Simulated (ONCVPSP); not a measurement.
**Am (Z = 95): ONCV pseudisation with PW91, scalar-relativistic reference atom.**

The input file (ONCVPSP 4.0.1):

```
# ATOM AND REFERENCE CONFIGURATION
# atsym  z   nc   nv     iexc    psfile
  Am 95.00   13    4  -109134      upf
#
#   n    l    f
    1    0    2.00
    2    0    2.00
    2    1    6.00
    3    0    2.00
    3    1    6.00
    3    2   10.00
    4    0    2.00
    4    1    6.00
    4    2   10.00
    4    3   14.00
    5    0    2.00
    5    1    6.00
    5    2   10.00
    5    3    7.00
    6    0    2.00
    6    1    6.00
    7    0    2.00
#
# PSEUDOPOTENTIAL AND OPTIMIZATION
# lmax
    3
#
#   l,   rc,      ep,       ncon, nbas, qcut
    0    2.70    0.00    4    8    5.90
    1    2.45    0.00    5    9    6.40
    2    2.60    0.08    4    8    3.40
    3    1.65    0.00    3    7    9.50
#
# LOCAL POTENTIAL
# lloc, lpopt,  rc(5),   dvloc0
    4    4    1.45   -1.00
#
# VANDERBILT-KLEINMAN-BYLANDER PROJECTORs
# l, nproj, debl
    0    2    1.30
    1    2    1.60
    2    2    3.30
    3    2    2.60
#
# MODEL CORE CHARGE
# icmod, fcfact, rcfact
    3    4.50    1.75
#
# LOG DERIVATIVE ANALYSIS
# epsh1, epsh2, depsh
   -3.00    5.00    0.02
#
# OUTPUT GRID
# rlmax, drl
    6.00    0.01
#
# TEST CONFIGURATIONS
# ncnf
    4
# nvcnf
#   n    l    f
    4
    5    3    7.00
    6    0    2.00
    6    1    6.00
    7    0    1.00
#
    4
    5    3    7.00
    6    0    2.00
    6    1    6.00
    7    0    0.00
#
    4
    5    3    6.00
    6    0    2.00
    6    1    6.00
    7    0    0.00
#
    4
    5    3    7.00
    6    0    1.00
    6    1    6.00
    7    0    2.00
#
```

Command:

```bash
oncvpsp.x < Am.dat > Am.out
```

The program printed (shortened: citation, most of the input echo, consistency checks and plot data are left out):

```
ONCVPSP  (Optimized Norm-Conservinng Vanderbilt PSeudopotential)
scalar-relativistic version 4.0.1

#   n    l    f        energy (Ha)
    1    0    2.00    -4.6182914E+03
    2    0    2.00    -8.7419027E+02
    2    1    6.00    -7.1699004E+02
    3    0    2.00    -2.2295844E+02
    3    1    6.00    -1.7969732E+02
    3    2   10.00    -1.4421346E+02
    4    0    2.00    -5.7843849E+01
    4    1    6.00    -4.3743776E+01
    4    2   10.00    -3.0259376E+01
    4    3   14.00    -1.6199373E+01
    5    0    2.00    -1.2983381E+01
    5    1    6.00    -8.5564078E+00
    5    2   10.00    -4.0867616E+00
    5    3    7.00    -9.4438528E-02
    6    0    2.00    -1.8699417E+00
    6    1    6.00    -8.4174466E-01
    7    0    2.00    -1.4407308E-01

Reference configufation results
  iterations    35
  all-electron total energy (Ha)   -3.03927919D+04

Begin loop to  construct optimized pseudo wave functions
and semi-local pseudopoentials for all angular momenta

Calculating optimized projector #   1

 for l=   0

    Fraction of norm inside rc  0.990913
    Optimizing pswf for qcut=   5.91 a_B^-1,  ecut=  17.45 Ha
    Residual kinetic energy error=  7.67D-09 Ha

    Energy error per electron        Cutoff
         Ha          eV             Ha
         0.01000     0.27211        5.12
         0.00100     0.02721        8.72
         0.00010     0.00272       11.03
         0.00001     0.00027       12.95

Calculating optimized projector #   2

 for l=   0

    Fraction of norm inside rc  0.148757
    Optimizing pswf for qcut=   5.91 a_B^-1,  ecut=  17.45 Ha
    Residual kinetic energy error=  1.61D-08 Ha

    Energy error per electron        Cutoff
         Ha          eV             Ha
         0.01000     0.27211        2.79
         0.00100     0.02721        8.48
         0.00010     0.00272       11.19
         0.00001     0.00027       13.32

   Wellstate for l =  1  n =  8
     eigenvalue =   0.7583
     asymptotic potential =   1.2583
     half-point radius =  5.9034

Calculating optimized projector #   1

 for l=   1

    Fraction of norm inside rc  0.881238
    Optimizing pswf for qcut=   6.40 a_B^-1,  ecut=  20.47 Ha
    Residual kinetic energy error=  7.87D-07 Ha

    Energy error per electron        Cutoff
         Ha          eV             Ha
         0.01000     0.27211        9.42
         0.00100     0.02721       13.34
         0.00010     0.00272       16.12
         0.00001     0.00027       18.33

Calculating optimized projector #   2

 for l=   1

    Fraction of norm inside rc  0.099090
    Optimizing pswf for qcut=   6.40 a_B^-1,  ecut=  20.47 Ha
    Residual kinetic energy error=  8.33D-07 Ha

    Energy error per electron        Cutoff
         Ha          eV             Ha
         0.01000     0.27211        7.24
         0.00100     0.02721       12.77
         0.00010     0.00272       15.95
         0.00001     0.00027       18.35

WARNING wellstate: moderately localized bound state found for n= 6 l=  2
WARNING scattering state with energy  0.05000000
WARNING will be used for the first projector

   Wellstate for l =  2  n =  7
     eigenvalue =   0.0500
     asymptotic potential =   0.5500
     half-point radius = 27.0331

   Wellstate for l =  2  n =  9
     eigenvalue =   3.3500
     asymptotic potential =   3.8500
     half-point radius =  4.5946

Calculating optimized projector #   1

 for l=   2

    Fraction of norm inside rc  0.066612
    Optimizing pswf for qcut=   3.41 a_B^-1,  ecut=   5.80 Ha
    Residual kinetic energy error=  5.14D-05 Ha

    Energy error per electron        Cutoff
         Ha          eV             Ha
         0.01000     0.27211        2.43
         0.00100     0.02721        4.05
         0.00010     0.00272        5.41
         0.00001     0.00027        8.76

Calculating optimized projector #   2

 for l=   2

    Fraction of norm inside rc  0.172458
    Optimizing pswf for qcut=   3.41 a_B^-1,  ecut=   5.80 Ha
    Residual kinetic energy error=  3.54D-02 Ha

    Energy error per electron        Cutoff
         Ha          eV             Ha
         0.01000     0.27211        6.40
         0.00100     0.02721        8.02
         0.00010     0.00272       18.32
         0.00001     0.00027       41.32

   Wellstate for l =  3  n =  7
     eigenvalue =   2.5056
     asymptotic potential =   3.0056
     half-point radius =  3.5705

Calculating optimized projector #   1

 for l=   3

    Fraction of norm inside rc  0.749449
    Optimizing pswf for qcut=   9.50 a_B^-1,  ecut=  45.09 Ha
    Residual kinetic energy error=  1.46D-05 Ha

    Energy error per electron        Cutoff
         Ha          eV             Ha
         0.01000     0.27211       32.37
         0.00100     0.02721       37.37
         0.00010     0.00272       41.75
         0.00001     0.00027       52.63

Calculating optimized projector #   2

 for l=   3

    Fraction of norm inside rc  0.097947
    Optimizing pswf for qcut=   9.50 a_B^-1,  ecut=  45.09 Ha
    Residual kinetic energy error=  5.18D-05 Ha

    Energy error per electron        Cutoff
         Ha          eV             Ha
         0.01000     0.27211       32.81
         0.00100     0.02721       38.78
         0.00010     0.00272       43.74
         0.00001     0.00027       77.53

Construct Vanderbilt / Kleinmman-Bylander projectors

B matrix Hermiticity error, ll=   0
   1   2    1.7141E-04

  Orthonormal projector coefficients  7.0897E+00  1.3507E+00

B matrix Hermiticity error, ll=   1
   1   2   -1.5050E-04

  Orthonormal projector coefficients  6.9630E+00  9.7915E-01

B matrix Hermiticity error, ll=   2
   1   2   -6.6388E-05

  Orthonormal projector coefficients  4.9453E+00  6.6344E-01

B matrix Hermiticity error, ll=   3
   1   2   -4.3827E-04

  Orthonormal projector coefficients -6.3088E+00 -1.6544E+00

Model core correction analysis
  based on d2Exc/dn_idn_j

d2excae - all-electron derivatives

   -1.431121D-02   -1.473065D-02   -1.156480D-02   -2.580949D-03
   -1.473049D-02   -2.146102D-02   -1.696470D-02   -1.263888D-03
   -1.156460D-02   -1.696465D-02   -1.909197D-02   -3.192192D-03
   -2.580214D-03   -1.263705D-03   -3.191337D-03   -2.511568D-02

d2excps - pseudofunction derivatives with no core correction

   -2.621116D-02   -2.393493D-02   -1.582983D-02   -3.193422D-03
   -2.393422D-02   -3.031387D-02   -1.723254D-02   -2.099678D-03
   -1.582978D-02   -1.723255D-02   -2.020567D-02   -3.257535D-03
   -3.192726D-03   -2.099652D-03   -3.256675D-03   -2.518880D-02

rms 2nd derivative error    5.180110E-03

rmatch, rhocmatch    1.0689    9.6277

Teter function model core charge with specified parameters

d2excps - pseudofunction derivatives with core correction

   -1.380348D-02   -1.273908D-02   -9.836214D-03   -2.517757D-03
   -1.273910D-02   -1.340180D-02   -1.053320D-02   -1.097555D-03
   -9.836162D-03   -1.053314D-02   -1.376145D-02   -3.027427D-03
   -2.517061D-03   -1.097393D-03   -3.026643D-03   -2.490142D-02

rms 2nd derivative error    3.449844E-03

Pseudoatom total energy  -84.209488

Diagnostic tests using Vanderbilt-Kleinman-Bylander pseudopotentials
  1 or more projectors used as specified by nproj input data

   l    rcore       rmatch      e in        delta e   norm test  slope test

   0   2.7015190   2.7835429  -1.8699417   0.0000006   1.0001682   1.0001529
   0   2.7015190   2.7835429  -0.1440731   0.0000003   1.0000189   1.0000154

   1   2.4549369   2.5294741  -0.8417447  -0.0000005   1.0000946   1.0000980
   1   2.4549369   2.5294741   0.7582553   0.0000125   1.0002067   1.0002067

   2   2.6062744   2.6854065   0.0500000   0.0000008   1.0000440   1.0000440
   2   2.6062744   2.6854065   3.3500000   0.0000464   1.0002048   1.0002048

   3   1.6541451   1.7043685  -0.0944385  -0.0000528   1.0001447   1.0000477
   3   1.6541451   1.7043685   2.5055615  -0.0000245   1.0004099   1.0004099

 Testing for bound ghosts
   n   l    E NL Schr. Eq   E Basis Diag.   E Cutoff

   1   0       -1.869941       -1.869938     36.47
   2   0       -0.144073       -0.136970     36.47

   2   1       -0.841745       -0.841742     65.78

   3   2       -0.044886       -0.036206     50.66

   4   3       -0.094491       -0.091910    108.31

 Testing for highly-localized positive-energy ghosts
       l    <radius>/rc     E Basis Diag.   E Cutoff

       0        0.446836        1.736443     36.47  WARNING - GHOST(+)

       1        0.851407        5.625488     65.78  WARNING - GHOST(+)

Test configuration 0

   n   l     f        eae           eps        diff
   1   0  2.0000-4618.29142674
   2   0  2.0000 -874.19026507
   2   1  6.0000 -716.99004412
   3   0  2.0000 -222.95844348
   3   1  6.0000 -179.69732104
   3   2 10.0000 -144.21346266
   4   0  2.0000  -57.84384916
   4   1  6.0000  -43.74377562
   4   2 10.0000  -30.25937557
   4   3 14.0000  -16.19937340
   5   0  2.0000  -12.98338149
   5   1  6.0000   -8.55640775
   5   2 10.0000   -4.08676161
   5   3  7.0000   -0.09443853   -0.09449138   -5.28D-05
   6   0  2.0000   -1.86994168   -1.86994109    5.93D-07
   6   1  6.0000   -0.84174466   -0.84174521   -5.41D-07
   7   0  2.0000   -0.14407308   -0.14407281    2.70D-07

    Total energies and differences
      AE_ref= -3.03927919D+04  AE_tst= -3.03927919D+04  dif=  0.00D+00
      PS_ref= -8.42094880D+01  PS_tst= -8.42094880D+01  dif= -5.68D-13
      PSP excitation error=  5.68D-13

Test configuration 1

   n   l     f        eae           eps        diff
   1   0  2.0000-4618.52270856
   2   0  2.0000 -874.42048956
   2   1  6.0000 -717.22030442
   3   0  2.0000 -223.18771270
   3   1  6.0000 -179.92658855
   3   2 10.0000 -144.44276185
   4   0  2.0000  -58.07326666
   4   1  6.0000  -43.97321581
   4   2 10.0000  -30.48880627
   4   3 14.0000  -16.42870303
   5   0  2.0000  -13.21290524
   5   1  6.0000   -8.78616977
   5   2 10.0000   -4.31701369
   5   3  7.0000   -0.32552004   -0.32587901   -3.59D-04
   6   0  2.0000   -2.10329695   -2.10296598    3.31D-04
   6   1  6.0000   -1.07517220   -1.07491903    2.53D-04
   7   0  1.0000   -0.33307444   -0.33326209   -1.88D-04

    Total energies and differences
      AE_ref= -3.03927919D+04  AE_tst= -3.03925554D+04  dif=  2.36D-01
      PS_ref= -8.42094880D+01  PS_tst= -8.39727986D+01  dif=  2.37D-01
      PSP excitation error= -2.45D-04

Test configuration 2

   n   l     f        eae           eps        diff
   1   0  2.0000-4618.79194362
   2   0  2.0000 -874.68824056
   2   1  6.0000 -717.48809336
   3   0  2.0000 -223.45418688
   3   1  6.0000 -180.19305760
   3   2 10.0000 -144.70927383
   4   0  2.0000  -58.33990557
   4   1  6.0000  -44.23987489
   4   2 10.0000  -30.75544673
   4   3 14.0000  -16.69521128
   5   0  2.0000  -13.47955650
   5   1  6.0000   -9.05307246
   5   2 10.0000   -4.58442611
   5   3  7.0000   -0.59269155   -0.59415236   -1.46D-03
   6   0  2.0000   -2.37353900   -2.37364721   -1.08D-04
   6   1  6.0000   -1.34328277   -1.34321336    6.94D-05

    Total energies and differences
      AE_ref= -3.03927919D+04  AE_tst= -3.03921174D+04  dif=  6.74D-01
      PS_ref= -8.42094880D+01  PS_tst= -8.35338908D+01  dif=  6.76D-01
      PSP excitation error= -1.13D-03

Test configuration 3

psatom: WARNING lschvkbb convergence error n,l,iter=   4   3   3
ea(ii),et,emin,emax -9.449138E-02 -1.039405E-01 -1.039405E-01 -1.039405E-01
run_config: WARNING for fully non-local PS atom, stg. 1
 WARNING no output for configuration 4

Test configuration 4

   n   l     f        eae           eps        diff
   1   0  2.0000-4618.73359272
   2   0  2.0000 -874.62078161
   2   1  6.0000 -717.42082403
   3   0  2.0000 -223.38012831
   3   1  6.0000 -180.11897324
   3   2 10.0000 -144.63532611
   4   0  2.0000  -58.26661254
   4   1  6.0000  -44.16661868
   4   2 10.0000  -30.68201938
   4   3 14.0000  -16.62110156
   5   0  2.0000  -13.40480145
   5   1  6.0000   -8.97866839
   5   2 10.0000   -4.50884048
   5   3  7.0000   -0.49395858   -0.50398910   -1.00D-02
   6   0  1.0000   -2.27037905   -2.28434068   -1.40D-02
   6   1  6.0000   -1.21553267   -1.21715327   -1.62D-03
   7   0  2.0000   -0.38466414   -0.38479038   -1.26D-04

    Total energies and differences
      AE_ref= -3.03927919D+04  AE_tst= -3.03907304D+04  dif=  2.06D+00
      PS_ref= -8.42094880D+01  PS_tst= -8.21393057D+01  dif=  2.07D+00
      PSP excitation error= -8.66D-03
```

The run took about 5.1 s on one core of a shared server CPU.
